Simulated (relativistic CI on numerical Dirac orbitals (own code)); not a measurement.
# Slater and spin-orbit integrals, Fm43+

Calculated at this level of theory: Dirac-Coulomb-Breit CI, separate exchange-only KLI orbitals for each configuration, QED by a radiative potential, unscaled Slater integrals (own radial code, finite nucleus).

Slater integrals F^k, G^k are unscaled and averaged over j, outside the closed core [Ar] 3d10; ζ comes from projecting the Hamiltonian with its Breit term on Σ l·s of the shell.

- 4s²4p⁶4d¹⁰4f¹¹: F^2(4f,4f) = 371790, F^4(4f,4f) = 242820, F^6(4f,4f) = 177720, ζ(4f) = 46618 cm⁻¹; <r>(4f) = 0.2834, <r^2>(4f) = 0.09175 (bohr units).
- 4s²4p⁶4d⁹4f¹²: ζ(4d) = 232770, F^2(4f,4f) = 371290, F^4(4f,4f) = 242470, F^6(4f,4f) = 177460, F^2(4d,4f) = 333470, F^4(4d,4f) = 216500, G^1(4d,4f) = 345020, G^3(4d,4f) = 236460, G^5(4d,4f) = 173260, ζ(4f) = 46331 cm⁻¹; <r>(4d) = 0.3009, <r^2>(4d) = 0.1038, <r>(4f) = 0.2837, <r^2>(4f) = 0.09197 (bohr units).
- 4s²4p⁶4d¹⁰4f¹⁰5s: F^2(4f,4f) = 374230, F^4(4f,4f) = 244510, F^6(4f,4f) = 179000, ζ(4f) = 47306, G^3(4f,5s) = 51996 cm⁻¹; <r>(4f) = 0.2818, <r^2>(4f) = 0.09071, <r>(5s) = 0.501, <r^2>(5s) = 0.2803 (bohr units).

Averages of the first 10 configurations, taken without configuration mixing, which lowers the lowest level and can move excited configurations by several eV; other configurations of the list can lie among them:

| Configuration | Parity | States | Average energy above the lowest level (eV) |
| --- | --- | --- | --- |
| 4s²4p⁶4d¹⁰4f¹¹ | odd | 364 | 36.2 |
| 4s²4p⁶4d⁹4f¹² | even | 910 | 472.0 |
| 4s²4p⁶4d¹⁰4f¹⁰5s | even | 2002 | 371.1 |
| 4s²4p⁶4d⁸4f¹³ | odd | 630 | 911.3 |
| 4s²4p⁶4d¹⁰4f⁹5s² | odd | 2002 | 721.4 |
| 4s²4p⁶4d¹⁰4f¹⁰5p | odd | 6006 | 554.0 |
| 4s²4p⁵4d¹⁰4f¹² | odd | 546 | 955.9 |
| 4s²4p⁶4d¹⁰4f¹⁰5d | even | 10010 | 752.1 |
| 4s²4p⁴4d¹⁰4f¹³ | odd | 210 | 1876.7 |
| 4s4p⁶4d¹⁰4f¹² | even | 182 | 1417.8 |

The calculation behind this needed 2.5 s of wall time on one thread (processor not recorded).
